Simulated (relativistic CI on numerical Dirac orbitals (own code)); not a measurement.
Calculated at this level of theory: Dirac-Coulomb-Breit CI, separate exchange-only KLI orbitals for each configuration, model QED (radiative potential, 1s self-energy scaled to tabulated hydrogen-like ionisation energies), valence Slater integrals scaled by 0.85, P86 correlation energy added to each configuration (own radial code, finite nucleus).

Configuration list (outside the closed core [Xe] 4f14 5d10 6s2): 5f13 6p6, 5f12 6p6 6d, 5f14 6p5, 5f12 6p6 7s, 5f13 6p5 6d, 5f12 6p6 5g, 5f12 6p6 7p, 5f13 6p5 6f, 5f13 6p5 7s, 5f12 6p6 8s, 5f12 6p6 7d, 5f12 6p6 6f, 5f12 6p6 8p, 5f12 6p6 9s, 5f12 6p6 7f, 5f13 6p5 7p, 5f12 6p6 8d, 5f12 6p6 9p, 5f11 6p6 6d 7p, 5f13 6p5 8s, 5f13 6p5 7d, 5f11 6p6 7s 7p, 5f13 6p5 8p, 5f13 6p5 5g, 5f13 6p5 9s. Double excitations out of closed p, d and f shells are left out; levels of such configurations are missing from the list, as are those of other unlisted configurations, and high levels can miss mixing partners.

At this charge configurations can still be misplaced by up to about 7 % of their energy. Levels and lines within the n = 5 or 6 shells can be off by up to 10 % or somewhat more, and those that change n by about 2 %, since core polarisation is missing. Levels that differ in their count of f electrons can be misplaced by several ten thousand cm⁻¹, since the correlation energy of f electrons is missing or only estimated; rates across such gaps can be off by orders of magnitude.

Outline of the computed level scheme of Lr V. Lowest level of each configuration: 5f13 6p6 2F°_7/2 at 0.0000 eV; 5f14 6p5 2P°_3/2 at 14.9289 eV; 5f12 6p6 6d 4F_9/2 at 15.5820 eV; 5f12 6p6 7s 4H_13/2 at 19.3238 eV.

Some strong electric-dipole decays among the lowest 45 levels: 5f12 6p6 6d 2G_7/2 → 5f13 6p6 2F°_7/2 (2.5e+08 s⁻¹); 5f12 6p6 6d 2G_9/2 → 5f13 6p6 2F°_7/2 (2.2e+08 s⁻¹); 5f12 6p6 6d 2G_9/2 → 5f13 6p6 2F°_7/2 (1.5e+08 s⁻¹); 5f12 6p6 6d 4F_7/2 → 5f13 6p6 2F°_7/2 (9.0e+07 s⁻¹); 5f12 6p6 6d 4F_5/2 → 5f13 6p6 2F°_7/2 (6.8e+07 s⁻¹); 5f12 6p6 6d 2G_9/2 → 5f13 6p6 2F°_7/2 (6.6e+07 s⁻¹); 5f12 6p6 6d 2F_7/2 → 5f13 6p6 2F°_7/2 (6.4e+07 s⁻¹); 5f12 6p6 6d 4H_9/2 → 5f13 6p6 2F°_7/2 (5.0e+07 s⁻¹).

LS names give the leading component of a level, which can be under half, so a name can repeat, a term be missing and a line seem to break the LS rules.

Run time: the calculation behind this took 7.2 s on one thread of Intel Xeon 6975P-C (Granite Rapids). The host was shared, so the time is rough.
